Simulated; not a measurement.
Relaxed structures of CH5BOSi, closed shell (PBE0-D4/def2-TZVP; forces vanish, vibrations not checked; lower isomers may exist, and structures with a doubtful reference or unclear bonds are left out; Å). Basis: def2-TZVPP; cores frozen in the correlated methods.

Q: Rank them by CCSD(T) energy, lowest first, and give each one's height above the lowest. Links in brackets join atoms within 1.22 times the sum of their covalent radii (1.1 for two metals). (To be estimated.)
A.
CH₅BOSi ([BH2][CH][SiH][OH])
```
9
angstrom
B -0.1648 1.1257 -1.1924
C -0.2114 0.9605 0.2940
Si 0.0039 -0.6937 0.6718
O 0.0364 -1.4278 2.1232
H 0.0068 0.1637 -1.8990
H -0.2934 2.1934 -1.7237
H -0.3603 1.7643 1.0051
H 0.2026 -1.7516 -0.3260
H -0.0801 -0.8892 2.9095
```
B.
CH₅BOSi ([OH][BH][CH][SiH2])
```
9
angstrom
B 0.2412 -1.1093 0.6694
C 0.3849 -0.2868 -0.6263
Si -0.2232 1.2833 -0.9089
O -0.4080 -0.6922 1.7935
H -0.0634 2.0421 -2.1683
H -0.9836 2.0326 0.1209
H 0.9285 -0.7437 -1.4507
H 0.7170 -2.2080 0.7517
H -0.7901 0.1870 1.7288
```
C.
CH₅BOSi ([BH2][SiH][CH][OH])
```
9
angstrom
B -0.6931 0.3978 1.4973
C 0.5802 -0.3214 -1.2604
Si 0.1772 -0.8887 0.3704
O 0.3450 0.8835 -1.7748
H -0.0948 1.4349 -1.1126
H -0.9029 1.4844 1.0272
H 1.0755 -0.9507 -1.9985
H 0.5881 -2.2906 0.5977
H -1.0378 0.1982 2.6213
```

A: The calculation gives: B (0.00 kcal/mol), A (1.36 kcal/mol), C (58.06 kcal/mol). Heights count from the lowest.

T1 diagnostic: at most 0.020. The restricted Hartree–Fock reference is unstable towards an unrestricted one at one or more of these structures.

For scale, one of the runs: CCSD(T)/def2-TZVPP, 205 basis functions, launched by `dft run in.yaml --threads 2 --pin off --events-out ev --progress --plain --max-ram 4352MiB`. Hardware: 2 CPU threads of an Arm Neoverse V1, shared host. Wall time 72 s; peak host memory 2.6 GiB.
